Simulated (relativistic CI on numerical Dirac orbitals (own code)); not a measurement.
Slater and spin-orbit integrals, Cn²³⁺

Method of calculation: Dirac-Coulomb-Breit CI, KLI orbitals optimised for each configuration, model QED (radiative potential, 1s self-energy scaled to tabulated hydrogen-like ionisation energies up to Z = 110 and extrapolated), unscaled Slater integrals (own radial code, finite nucleus).

Slater integrals F^k, G^k are unscaled and averaged over j, outside the closed core [Xe] 4f14 5d10; ζ comes from projecting the Hamiltonian with its Breit term on Σ l·s of the shell.

- 5f8 6s2 6p: F^2(5f,5f) = 161970, F^4(5f,5f) = 109900, F^6(5f,5f) = 82570, ζ(5f) = 16803, F^2(5f,6p) = 103360, G^2(5f,6p) = 44797, G^4(5f,6p) = 37971, ζ(6p) = 386310 cm⁻¹; <r>(5f) = 0.6317, <r^2>(5f) = 0.4545, <r>(6p) = 0.9396, <r^2>(6p) = 0.9828 (bohr units).
- 5f10 6s: F^2(5f,5f) = 160620, F^4(5f,5f) = 108930, F^6(5f,5f) = 81802, ζ(5f) = 16186, G^3(5f,6s) = 62689 cm⁻¹; <r>(5f) = 0.6375, <r^2>(5f) = 0.4627, <r>(6s) = 0.835, <r^2>(6s) = 0.7727 (bohr units).
- 5f8 6s2 7s: F^2(5f,5f) = 162540, F^4(5f,5f) = 110340, F^6(5f,5f) = 82925, ζ(5f) = 16763, G^3(5f,7s) = 12735 cm⁻¹; <r>(5f) = 0.6298, <r^2>(5f) = 0.4515, <r>(7s) = 1.367, <r^2>(7s) = 2.067 (bohr units).

Averages of the first 4 configurations, taken without configuration mixing, which lowers the lowest level and can move excited configurations by several eV; other configurations of the list can lie among them:

| Configuration | Parity | States | Average energy above the lowest level (eV) |
| --- | --- | --- | --- |
| 5f8 6s2 6p | odd | 18018 | 74.1 |
| 5f10 6s | even | 2002 | 37.4 |
| 5f8 6s2 7s | even | 6006 | 231.4 |
| 5f8 6s2 8s | even | 6006 | 351.3 |

Cost: the calculation behind this needed 2.7 s on one thread (processor not recorded).
